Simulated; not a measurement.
Consider the ligand exchange at a Ga–C bond: `O=[CH][Ga]([OH])[OH]` + H–F → `[OH][Ga]([OH])[F]` + `C=O`.

Program: an electronic-structure code. Geometries: PBE0-D4/def2-TZVP. ΔE: electronic, gas phase. CBS: MP2 limit from def2 TZ/QZ plus the TZ coupled-cluster correction, frozen cores. This one scheme is used for every species. Functionals use def2-TZVPP. For Ga outer-core shells are correlated without core-valence functions, which leaves a few kJ/mol of doubt a bond. Scalar relativity is left out up to krypton. One conformer a species, not always the lowest.

CCSD(T)/CBS gives -22.3 kcal/mol.

Another level gave -20.7 kcal/mol. Which?
A. PBE/def2-TZVPP
B. B2PLYP/def2-TZVPP
C. BHLYP/def2-TZVPP
D. BLYP/def2-TZVPP

A. PBE -20.7, B2PLYP -24.7, BLYP -22.7, BHLYP -26.2 kcal/mol.

Largest T1 diagnostic among the species: 0.016.

From PBE to PBE0 (25 % exact exchange), in def2-TZVPP and without D4, ΔE moves by −1.7 kcal/mol. The D4 term adds +1.3 kcal/mol with B3LYP and +0.7 kcal/mol with PBE0; it sums over pairs of atoms, weighted by their polarisabilities, and B3LYP, whose exchange is more repulsive, gets the larger term. Leaving LDA and LC-ωPBE aside and taking each functional with its dispersion term where it has one, the values, not all of them listed here, spread over 5.2 kcal/mol, from B97M-V to revPBE-D4. LDA lies +2.0 kcal/mol from PBE without D4.

B3LYP here is the variant with VWN-RPA as its local correlation; programs differ in this.

CCSD(T)/CBS has its own doubt, a few kJ/mol and more with outer-core shells, so smaller differences from it don't rank the levels.

Wall-clock times of runs on species here (2 to 8 atoms): revPBE-D4/def2-TZVPP single point (4 runs), 0.15 to 2.9 s each on 2 threads; PBE0-D4/def2-TZVP vibrational analysis (4 runs), 1.2 s to 1.8 min each on 2 threads, plus one NVIDIA H100 GPU for one of the runs. The processor was AMD EPYC 7R13 (where recorded). Some hosts and some GPUs were shared, so the times are rough. The program was a development build.
